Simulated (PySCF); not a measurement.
Constitutional and geometric isomers with formula CH7NSi2. All species are isolated molecules in the gas phase. One relaxed conformer stands for each flexible species; it need not be the lowest. Strings in code marks are SMILES.

The four lowest singlet excitations (Tamm–Dancoff). These are PBE-D3(BJ)/def2-TZVP (PySCF) values and carry that method's errors. Excitations are Tamm–Dancoff values on a coarser integration grid. The basis has no diffuse functions, so Rydberg states are missing or too high.

| state | energy (eV) | wavelength (nm) | oscillator strength |
|---|---|---|---|
| S1 | 3.55 | 350 | 0.020 |
| S2 | 4.13 | 300 | 0.406 |
| S3 | 4.94 | 251 | 0.011 |
| S4 | 5.08 | 244 | 0.046 |

Question: Name which member gives these states.
A. `[H]/N=C\[SiH2][SiH3]` (N–C–Si–Si torsion 111°)
B. `C/[SiH]=[SiH]\N`
C. `C=N[SiH2][SiH3]` (C–N–Si–Si torsion 114°)
D. `C=[Si](N)[SiH3]`

Answer: B, `C/[SiH]=[SiH]\N`
